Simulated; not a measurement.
Two structures of CH5BF2S, closed shell, reached by relaxing down either side of one saddle point (PBE0-D4/def2-TZVP). Energies are electronic, without zero-point energy. Program: an electronic-structure code. Basis: def2-TZVPP and def2-QZVPP. Cores are frozen in the correlated methods. Extrapolation: Hartree–Fock as exp(−7.88 √X), correlation as X^−2.97. First:

B1  (-0.478, 0.690, -0.378)
C2  (0.585, 0.180, -1.391)
F3  (-1.724, 0.231, -0.371)
F4  (-0.240, 1.704, 0.445)
H5  (0.190, -0.211, 2.709)
S6  (0.234, -1.323, 1.959)
H7  (1.600, 0.307, -1.013)
H8  (0.425, -0.866, -1.656)
H9  (0.505, 0.766, -2.314)
H10  (-1.098, -1.477, 2.009)
(Å)

Second:

```json
{"atom": "B1", "x (Å)": "-1.5113", "y (Å)": "0.3653", "z (Å)": "0.6882"}
{"atom": "C2", "x (Å)": "1.3287", "y (Å)": "-0.2106", "z (Å)": "-1.1695"}
{"atom": "F3", "x (Å)": "-2.1626", "y (Å)": "0.0519", "z (Å)": "-0.4139"}
{"atom": "F4", "x (Å)": "-1.0461", "y (Å)": "1.5935", "z (Å)": "0.8115"}
{"atom": "H5", "x (Å)": "1.2895", "y (Å)": "-0.9233", "z (Å)": "-0.3455"}
{"atom": "S6", "x (Å)": "-1.3048", "y (Å)": "-0.8827", "z (Å)": "1.9697"}
{"atom": "H7", "x (Å)": "1.3469", "y (Å)": "0.8056", "z (Å)": "-0.7756"}
{"atom": "H8", "x (Å)": "2.2301", "y (Å)": "-0.3858", "z (Å)": "-1.7559"}
{"atom": "H9", "x (Å)": "0.4536", "y (Å)": "-0.3400", "z (Å)": "-1.8062"}
{"atom": "H10", "x (Å)": "-0.6240", "y (Å)": "-0.0739", "z (Å)": "2.7971"}
```

Task: Which bonds change from the first to the second?

Result: CH₃BF₂ ([CH3][B]([F])[F]) + H₂S → BHSF₂ ([F][B]([F])[SH]) + CH₄; bonds formed: B1–S6, C2–H5; bonds broken: B1–C2, H5–S6.

Task: Give the saddle point's structure and its height above each. (Judge from chemistry; the value comes from the calculation.)

Result: The calculation gives: 174.5 kJ/mol above the first and 217.7 kJ/mol above the second (CCSD(T) at an estimated basis limit (MP2 extrapolated from triple and quadruple zeta, plus CCSD(T) − MP2 in triple zeta)).
```
atom    x (Å)    y (Å)    z (Å)
  B1  -0.8003   0.1915  -0.0282
  C2   0.7744   0.0350  -0.7964
  F3  -1.7190  -0.3877  -0.8242
  F4  -0.9706   1.4773   0.3341
  H5   0.3340  -0.5866   0.4002
  S6  -0.6382  -0.9945   1.6751
  H7   1.6230   0.5290  -0.3229
  H8   1.0628  -0.9276  -1.2210
  H9   0.4331   0.6677  -1.6214
 H10  -0.0994  -0.0040   2.4046
```

T1 diagnostic: at most 0.012.

Labels in which every atom is bracketed show which atoms are joined, not bond orders.

For scale, one of the runs: CCSD(T)/def2-TZVPP, 236 basis functions, launched by `dft run in.yaml --threads 4 --pin off --events-out ev --progress --plain --max-ram 9574MiB`. Hardware: 4 CPU threads of an Arm Neoverse N1, shared host. Wall time 3.5 min; peak host memory 4.6 GiB.
